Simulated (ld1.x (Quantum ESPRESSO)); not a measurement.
The numbers below are computed, except where a source is named.
**Pseudopotentials across the periodic table**

Generated with ld1.x 7.5 (TM, RRKJ, ultrasoft, PAW), atompaw 4.2 or ONCVPSP 4.0.1. The cutoff is in Ry: for ld1.x and atompaw files where the sum of valence levels is converged to 10 mRy in a Bessel basis, for ONCV files where the hardest occupied wave has 1 mHa per electron of residual kinetic energy. The error is the largest all-electron minus pseudo excitation energy over each file’s own test configurations (ionisations up to +4, promotions, holes and added fractions of an electron), all of which were solved. The labels leave out finer settings (local radius, basis sizes, second energies), which also bear on the numbers. Spin-polarised tests are not counted. The rows are a selection from randomly drawn settings: files with unsolved tests, undetermined cutoffs or missed reference levels are left out.

```tsv
element	potential	cutoff (Ry)	largest error (meV)	bound ghosts
Mg	RRKJ, LDA (PZ), non-relativistic, rc 2.20/2.45 (sp), local s, core correction yes, reference 3s1 3p1	6	+6.7	none
Ti	PAW, PBE, scalar-relativistic, rc 1.45/1.50/1.80/1.70 (spdf), local smoothed, core correction yes, reference 3s2 3p6 3d1 4s0 4p0	35	+22	none
Fe	PAW, LDA (PZ), scalar-relativistic, rc 2.90/3.40/0.90 (spd), local smoothed, core correction yes, reference 3d6 4s1.75 4p0	140	-60	none
Zr	RRKJ, Wu–Cohen, scalar-relativistic, rc 3.25/1.85/2.30 (spd), local s, core correction yes, reference 4p6 4d2.5 5s1.5 5p0	35	-1140	none
Pb	TM semilocal, PBE, scalar-relativistic, rc 1.60/2.90/1.95 (spd), local d, core correction yes, reference 5d10 6s2 6p1.75	55	-87	none
Po	TM, PBE, scalar-relativistic, rc 1.50/2.10 (sp), local p, core correction yes, reference 6s2 6p4	60	-426	none
U	TM, revPBE, scalar-relativistic, rc 2.70/3.80/2.85/1.15 (spdf), local s, core correction no, reference 5f3 6d0 7s0 7p0	140	+1684	none
```

Task: Fill in the row for O: TM, PBE, non-relativistic, rc 0.80/0.90/0.75 (spd), local s, core correction yes, reference 2s2 2p4.

Result: cutoff 140 Ry, largest error +131 meV, bound ghosts: none.

Cost: 8 timed runs behind this needed 0.72 to 3.7 s of wall time each (median 1.9 s), on one thread (processor not recorded).
